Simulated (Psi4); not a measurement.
C4H16Al2N2, singlet, at a GFN2-xTB geometry (such geometries of metal compounds can be far from the true shape). Base run: Psi4 with M06-2X/cc-pVDZ.

Geometry (Å):
```xyz
24

Al     1.4200    -0.0226    -0.0005
Al    -1.4200     0.0226     0.0012
N      0.0218     1.3709     0.0086
H      0.0313     1.9927    -0.7973
H      0.0320     1.9777     0.8259
C      2.2998    -0.0343     1.7838
H      2.9340    -0.9156     1.9213
H      1.6031    -0.0221     2.6290
H      2.9618     0.8267     1.9190
C      2.2721    -0.0385    -1.7979
H      2.9038    -0.9202    -1.9442
H      2.9316     0.8222    -1.9465
H      1.5609    -0.0283    -2.6308
N     -0.0218    -1.3709     0.0121
H     -0.0322    -1.9947    -0.7921
H     -0.0310    -1.9755     0.8310
C     -2.2976     0.0389     1.7866
H     -2.9594    -0.8218     1.9248
H     -2.9316     0.9206     1.9226
H     -1.5999     0.0289     2.6309
C     -2.2744     0.0339    -1.7952
H     -2.9340    -0.8272    -1.9407
H     -1.5642     0.0215    -2.6289
H     -2.9062     0.9152    -1.9430
```
All else is at Psi4's defaults (density fitting).
Base energy -756.43496 Eh.

The base run was repeated with changes; each row names its change, and settings that it needs were set with it.

```
change                                        ΔE vs base (µEh)  SCF cycles  grid points  basis functions        outcome
--------------------------------------------  ----------------  ----------  -----------  ---------------  -------------
base                                                       0.0           7       506398              200      converged
scf_type = out_of_core                                   -16.5           7       506398              200      converged
df_basis_scf = cc-pvqz-jkfit                             -23.3           7       506398              200      converged
guess = sap                                                0.0           8       506398              200      converged
diis_max_vecs = 3                                          0.0           8       506398              200      converged
d_convergence = 1e-8                                       0.0          10       506398              200      converged
cholesky_tolerance = 1e-6 (with scf_type cd)                 -           -            -              200  too little memory
dft_radial_points = 150                                  -41.8           7      1003401              200      converged
scf_type = direct                                        -16.5           9       506398              200      converged
scf_type = pk                                            -16.5           7       506398              200      converged
scf_type = mem_df                                          0.0           7       506398              200      converged
scf_initial_accelerator = ediis                            0.0           7       506398              200      converged
```

- cholesky_tolerance = 1e-6 (with scf_type cd): ended with `Fatal Error: Disk algorithm for CD JK not implemented.` This comes from the memory given to this run: Psi4 keeps Cholesky vectors in memory alone, and scf_type cd is a valid setting that works when they fit.
